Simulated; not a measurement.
Starting geometry of a relaxation: C5H11Si (intended: SMILES C=[C][Si](C)(C)C), flat 2D drawing taken as the geometry.

```xyz
17

C      2.7386    -0.6548     0.0000
C      1.0895    -1.3039     0.0000
Si    -0.2972    -0.2004     0.0000
C     -1.6840     0.9032     0.0000
C     -1.4008    -1.5871     0.0000
C      0.8064     1.1864     0.0000
H      3.5887    -1.3312     0.0000
H      2.9000     0.4233     0.0000
H     -2.5337     1.5795     0.0000
H     -2.4582     0.1428     0.0000
H     -1.1168     1.8283     0.0000
H     -2.0768    -2.4365     0.0000
H     -2.3265    -1.0195     0.0000
H     -0.5509    -2.2634     0.0000
H      1.4825     2.0359     0.0000
H      0.0450     1.9616     0.0000
H      1.7944     0.7359     0.0000
```
Charge 0, spin multiplicity 2.

Method: PBE0/def2-TZVP, unrestricted.

Convergence was not reached. Cause: geometry relaxation did not converge after 150 steps: max|allowed force component| = 7.00e-2 eV/Å (threshold 4.0e-3). By the last step the molecule was no longer the intended radical: one methyl group had left the silicon, and a hydrogen had moved from another methyl to the vinyl radical carbon. More steps or a looser `relax.f_tol` would not undo this; start from a three-dimensional geometry closer to equilibrium.

It made 150 energy evaluations.

Keys are those of the program.
